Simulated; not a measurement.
The numbers below are computed, except where a source is named.
Md IV, configuration [Rn] 5f12 (the NIST ground configuration). Level of theory: scalar-relativistic Kohn-Sham, PBEsol, spin-unpolarised, spherical densities, point nucleus (a radial shooting solver on a logarithmic mesh with Libxc functionals).

Radial electron density D(r) = 4 pi r^2 rho(r):

```
   r/bohr * D(r) (the largest magnitude, 203, reaches the edge; | marks zero)
 0.001029 |          *
 0.001383 |              *
 0.001845 |                  *
  0.00246 |                        *
 0.003308 |                               *
 0.004412 |                                    *
 0.005931 |                                        *
 0.007911 |                                        *
  0.01064 |                                     *
  0.01419 |                                  *
  0.01907 |                                     *
  0.02544 |                                              *
  0.03393 |                                                      *
  0.04562 |                                                   *
  0.06084 |                                           *
   0.0818 |                                                *
   0.1091 |                                                     *
   0.1467 |                                        *
   0.1956 |                                   *
    0.263 |                                       *
   0.3508 |                         *
   0.4679 |              *
   0.6291 |             *
    0.839 |         *
    1.128 |     *
    1.505 |  *
    2.023 |*
    2.698 *
    3.627 *
    4.838 *
```

D(r) has 5 maxima, at r = 0.00696, 0.0368, 0.105, 0.251, 0.558 bohr, and minima at 0.0148, 0.0649, 0.181, 0.519 bohr, inside which lie 1.81, 10.67, 30.17, 63.86 electrons.

Time and hardware: the run behind this took 0.21 s on one thread (processor not recorded).
